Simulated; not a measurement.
The numbers below are computed, except where a source is named.
All-electron atom: Fr82+ in [He] 2s2 2p1 (the NIST ground configuration).

Code: a radial shooting solver on a logarithmic mesh with Libxc functionals. Model: scalar-relativistic Kohn-Sham, SCAN, spin-polarised, spherical densities, finite nucleus; open shells are filled with parallel spins first (spin-orbit coupling, left out, can overturn this in heavy ions); meta-GGA in the generalised Kohn-Sham scheme; Fermi nuclear charge, rms radius 5.6951 fm.

Energy parts (eV):
| part | energy |
|---|---|
| total | -312801.48 |
| kinetic | 393244.13 |
| electron-nucleus | -712385.49 |
| Hartree | 8999.33 |
| exchange-correlation | -2659.46 |

Orbitals (lengths in bohr, moments of r in powers of bohr):
orbital,occ.,eigenvalue (eV),<r^4>,<1/r>,<r>
1s up,1,-112033.6,2.582e-07,111.6,0.01476
1s down,1,-111995.3,2.577e-07,111.6,0.01475
2s up,1,-27840.16,0.00003147,27.23,0.06016
2s down,1,-27773.54,0.00003161,27.19,0.06023
2p up,1,-25109.79,0.00002567,23.38,0.05467

The highest occupied level is 2p up at -25110 eV. For comparison, the ionisation energy in NIST's Atomic Spectra Database is 27590 eV (theoretical). In exact Kohn-Sham theory the highest level is minus the ionisation energy, but local and semilocal functionals leave it too shallow, through self-interaction and a potential that decays too fast; potentials with the right tail come closer. The electron density at the nucleus is 4.343e+06 e/bohr^3 (large components only). Summed over all electrons, <r^2> = 0.01283 bohr^2, which gives a Langevin (diamagnetic) susceptibility term of -0.0102 x 10^-6 cm^3/mol.

Empty levels of this run are not shown, since the potential may be unsettled where no density lies.

Timing: the run behind this took 0.09 s (wall time) on one thread (processor not recorded).
